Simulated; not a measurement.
Consider the redistribution: `[OH][Mg][F]` + `C[S][Cd][OH]` → `C[S][Mg][F]` + `[OH][Cd][OH]`.

Computed with an electronic-structure code on PBE0-D4/def2-TZVP structures; ΔE is electronic, products minus reactants. CBS: MP2 limit from def2 TZ/QZ plus the TZ coupled-cluster correction, frozen cores. DFT in def2-TZVPP. HSE06 is defined as in plane-wave codes. def2 core potentials past Kr. For Cd, Mg outer-core shells are correlated without core-valence functions, which leaves a few kJ/mol of doubt a bond. One conformer a species, not always the lowest.

`[OH][Mg][F]`:

```xyz
4

O     0.475    0.485   -0.848
Mg   -0.355   -0.305    0.480
F    -1.226   -1.097    1.775
H     1.106    0.917   -1.407
```

`C[S][Cd][OH]`:

Cartesian coordinates in Å:
```
C -0.654 -0.045 1.628
S 0.933 0.636 1.050
Cd 0.936 0.111 -1.207
O 1.018 -0.426 -3.102
H -0.706 0.175 2.694
H -1.504 0.429 1.138
H -0.706 -1.125 1.497
H 0.683 0.247 -3.699
```

`C[S][Mg][F]`:

```xyz
7

C     0.576   -1.031    0.213
S     0.088   -0.137   -1.305
Mg   -0.961    1.723   -0.520
F    -1.768    3.155    0.086
H    -0.288   -1.323    0.810
H     1.088   -1.937   -0.109
H     1.266   -0.450    0.825
```

`[OH][Cd][OH]`:

Cartesian coordinates in Å:
```
O -0.678 1.795 0.462
Cd -0.127 -0.051 0.114
O 0.298 -1.947 -0.121
H 0.071 2.383 0.587
H 0.436 -2.179 -1.042
```

| level | ΔE (kJ/mol) | difference from CCSD(T)/CBS |
| --- | --- | --- |
| BLYP-D4 | 75.8 | -7.6 |
| r2SCAN-D4 | 79.9 | -3.5 |
| B97M-V | 72.7 | -10.7 |
| PBE0-D4 | 79.1 | -4.3 |
| r2SCAN0-D4 | 85.0 | 1.6 |
| ωB97M-V | 81.8 | -1.6 |
| PBE-QIDH | 82.9 | -0.5 |
| PBE | 70.9 | -12.5 |
| revPBE | 69.1 | -14.3 |
| HSE06 | 77.2 | -6.2 |
| BHLYP | 84.1 | 0.7 |
| RPA@PBE/def2-TZVPP | 69.2 | -14.2 |
| MP2/def2-TZVPP | 85.8 | 2.4 |
| MP2/def2-QZVPP | 88.3 | 4.9 |
| SCS-MP2/def2-QZVPP | 84.9 | 1.5 |
| HF/CBS(def2) | 84.6 | 1.2 |
| CCSD(T)/CBS | 83.4 | 0 |

Largest T1 diagnostic among the species: 0.017.

Leaving LDA and LC-ωPBE aside and taking each functional with its dispersion term where it has one, the values, not all of them listed here, spread over 14.8 kJ/mol, from revPBE-D4 to BHLYP-D4. LDA lies +7.1 kJ/mol from PBE without D4. At CCSD(T), def2-SVP lies +7.5 kJ/mol from the extrapolated value and def2-TZVPP −4.9 kJ/mol.

CCSD(T)/CBS has its own doubt, a few kJ/mol and more with outer-core shells, so smaller differences from it don't rank the levels.

Wall-clock times of runs on species here (4 to 8 atoms): revPBE-D4/def2-TZVPP single point (4 runs), 0.35 to 1.6 s each; PBE0-D4/def2-TZVPP single point (4 runs), 0.5 to 2.1 s each; CCSD(T)/def2-SVP single point (4 runs), 0.45 to 6.5 s each; B97M-V/def2-TZVPP single point (4 runs), 1.4 to 7.5 s each; CCSD(T)/def2-TZVPP single point (4 runs), 2.8 s to 2.8 min each; PBE0-D4/def2-TZVP vibrational analysis (4 runs), 8 to 72 s each. They ran on 2 to 4 threads of AMD EPYC 9R45 or Arm Neoverse V2 (where recorded). Some hosts were shared, so the times are rough. The program was a development build.
